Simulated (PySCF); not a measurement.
Bonding in `CCOC1=C[Si@H](N[SiH3])C=C1`

Compound: C6H13NOSi2.
Atom-mapped SMILES: `[CH3:1][CH2:2][O:3][C:4]1=[CH:5][Si@H:6]([NH:7][SiH3:8])[CH:9]=[CH:10]1` (hydrogens: H11, H12, H13 on C1; H14, H15 on C2; H16 on C5; H17 on Si6; H18 on N7; H19, H20, H21 on Si8; H22 on C9; H23 on C10)

Geometry (GFN2-xTB, Å), atoms numbered from 1 in this order:
```
atom  x, y, z in Å
C1    -4.3424    0.3702    0.5455
C2    -2.9500   -0.1928    0.3113
O3    -2.1012    0.8716   -0.0641
C4    -0.8058    0.5757   -0.3315
C5    -0.1828   -0.6134   -0.2872
Si6    1.5952   -0.3844   -0.8236
N7     2.7237   -0.9140    0.3798
Si8    4.4439   -1.0479    0.2456
C9     1.2960    1.4777   -0.9807
C10    0.0171    1.7316   -0.7035
H11   -5.0173   -0.4260    0.8466
H12   -4.3110    1.1259    1.3259
H13   -4.7151    0.8294   -0.3663
H14   -2.9699   -0.9510   -0.4845
H15   -2.5676   -0.6671    1.2266
H16   -0.6838   -1.5307   -0.0366
H17    1.9708   -1.0050   -2.0946
H18    2.3700   -0.8818    1.3225
H19    4.8818   -1.7193    1.4704
H20    4.7160   -1.8429   -0.9494
H21    5.0985    0.2602    0.1260
H22    1.9832    2.2575   -1.2641
H23   -0.4542    2.7035   -0.7211
```

Bond orders from the PBE0/pcSseg-1 density (PySCF). The structure is a single GFN2-xTB conformer in the gas phase; no vibrational or solvent corrections.

(1) Where do the orders between heavy atoms depart from those drawn in the SMILES?

(2) Set the Mayer orders of the bonds between heavy atoms beside their lengths.

## Answers

(1) The largest departure is 0.259, at C4–C5 (drawn double, 1.741). Drawn single, order below 0.88: C2–O3 (0.877) and Si6–C9 (0.823).

(2) 
```json
{"bond": "C1–C2", "drawn as": "single", "length (Å)": "1.520", "Mayer order": "1.075"}
{"bond": "C2–O3", "drawn as": "single", "length (Å)": "1.412", "Mayer order": "0.877"}
{"bond": "O3–C4", "drawn as": "single", "length (Å)": "1.355", "Mayer order": "1.054"}
{"bond": "C4–C5", "drawn as": "double", "length (Å)": "1.343", "Mayer order": "1.741"}
{"bond": "C5–Si6", "drawn as": "single", "length (Å)": "1.871", "Mayer order": "0.888"}
{"bond": "Si6–N7", "drawn as": "single", "length (Å)": "1.733", "Mayer order": "0.986"}
{"bond": "N7–Si8", "drawn as": "single", "length (Å)": "1.731", "Mayer order": "0.965"}
{"bond": "Si6–C9", "drawn as": "single", "length (Å)": "1.892", "Mayer order": "0.823"}
{"bond": "C9–C10", "drawn as": "double", "length (Å)": "1.333", "Mayer order": "1.877"}
{"bond": "C10–C4", "drawn as": "single", "length (Å)": "1.467", "Mayer order": "1.056"}
```

By pair of heavy elements: C–C: lowest C10–C4 (1.056, 1.467 Å), highest C9–C10 (1.877, 1.333 Å). C–O: lowest C2–O3 (0.877, 1.412 Å), highest O3–C4 (1.054, 1.355 Å). C–Si: lowest Si6–C9 (0.823, 1.892 Å), highest C5–Si6 (0.888, 1.871 Å). N–Si: lowest N7–Si8 (0.965, 1.731 Å), highest Si6–N7 (0.986, 1.733 Å).

Task: And the bonds to hydrogen?

Result: C–H: 0.93 to 0.96 (8 bonds); H–Si: 0.91 to 0.94 (4 bonds); H–N: 0.92 (1 bond).

Task: Sum the orders of all bonds at each heavy atom with more than one neighbour and set the sums beside the valence in the SMILES.

Result: C1 3.961 (drawn 4), C2 3.826 (drawn 4), O3 1.931 (drawn 2), C4 3.851 (drawn 4), C5 3.560 (drawn 4), Si6 3.634 (drawn 4), N7 2.869 (drawn 3), Si8 3.758 (drawn 4), C9 3.646 (drawn 4), C10 3.898 (drawn 4). Orders between atoms that aren't bonded are not in these sums.

Mayer orders depend on the basis set.

The run behind these numbers computed NMR shieldings as well. The run took 2.4 min wall (with the writing of density and orbital grids) on one thread of an Arm Neoverse N1, no GPU, shared host with 64 logical CPUs at a one-minute load of 61, and the process peaked at 1.1 GiB of memory.
